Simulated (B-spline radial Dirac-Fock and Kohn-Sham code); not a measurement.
# How core holes in Np⁷⁺ decay

System: Np⁷⁺, [Xe] 4f14 5d10 5f1 6s2 6p5.

Input file task.json (cfg lists n, l and occupation; rrms is the nuclear radius in fm):

```json
{"items": [{
  "Z": 93,
  "q": 7,
  "cfg": [[1, 0, 2], [2, 0, 2], [2, 1, 6], [3, 0, 2], [3, 1, 6], [3, 2, 10], [4, 0, 2], [4, 1, 6], [4, 2, 10], [4, 3, 14], [5, 0, 2], [5, 1, 6], [5, 2, 10], [5, 3, 1], [6, 0, 2], [6, 1, 5]],
  "A": 237,
  "rrms": 5.7436,
  "do": ["binding", "quiet", "decay"],
  "holes": ["K", "L1", "L2", "L3", "M1", "M2", "M3", "M4", "M5", "N1", "N2", "N3", "N4", "N5", "N6", "N7"]
}]}
```

Launch: `python xray_run.py task.json out`

Model: independent-particle radiative and Coulomb Auger rates from relativistic LDA hole-state orbitals, with Dirac-Fock energies. Program: a radial finite-basis atomic code.

Partial widths are in eV. Coster-Kronig decay leaves a hole in the same principal shell; its rates are the weakest part of the model, often 1.5 to 2.5 times too large and more for N holes. Holes without an open Auger channel, or with an unreliable SCF state, are not listed.

| hole | radiative | Auger | Coster-Kronig | total | fluorescence yield | lifetime (fs) |
| --- | --- | --- | --- | --- | --- | --- |
| K | 94.9 | 2.09 | 0 | 97.0 | 0.978 | 0.00678 |
| L1 | 2.60 | 2.26 | 11.6 | 16.4 | 0.158 | 0.0401 |
| L2 | 4.48 | 3.13 | 1.18 | 8.78 | 0.510 | 0.0750 |
| L3 | 3.77 | 4.65 | 0 | 8.42 | 0.447 | 0.0782 |
| M1 | 0.124 | 1.67 | 17.5 | 19.2 | 0.00645 | 0.0342 |
| M2 | 0.135 | 1.77 | 12.7 | 14.6 | 0.00925 | 0.0452 |
| M3 | 0.151 | 2.49 | 8.27 | 10.9 | 0.0138 | 0.0604 |
| M4 | 0.191 | 3.38 | 0.0302 | 3.60 | 0.0531 | 0.183 |
| M5 | 0.177 | 3.62 | 0 | 3.79 | 0.0466 | 0.174 |
| N1 | 0.00734 | 0.443 | 9.78 | 10.2 | 0.000718 | 0.0644 |
| N2 | 0.00911 | 0.478 | 7.75 | 8.24 | 0.00111 | 0.0799 |
| N3 | 0.00654 | 0.544 | 6.43 | 6.98 | ? | ? |
| N4 | 0.00423 | 0.654 | 4.22 | 4.88 | 0.000868 | 0.135 |
| N5 | 0.00324 | 0.738 | 4.47 | 5.21 | 0.000621 | 0.126 |
| N6 | 0.000142 | 0.0993 | 0 | 0.0995 | 0.00143 | 6.62 |
| N7 | 0.000129 | 0.0958 | 0 | 0.0960 | 0.00134 | 6.86 |

Question: What are the fluorescence yield and the lifetime of the N3 hole?

Answer: The yield is the radiative width over the total, 0.000937, and the lifetime is ħ/Γ = 0.0943 fs.

Values without a named source are computed, but for edge energies of neutral atoms, which are taken from tables.
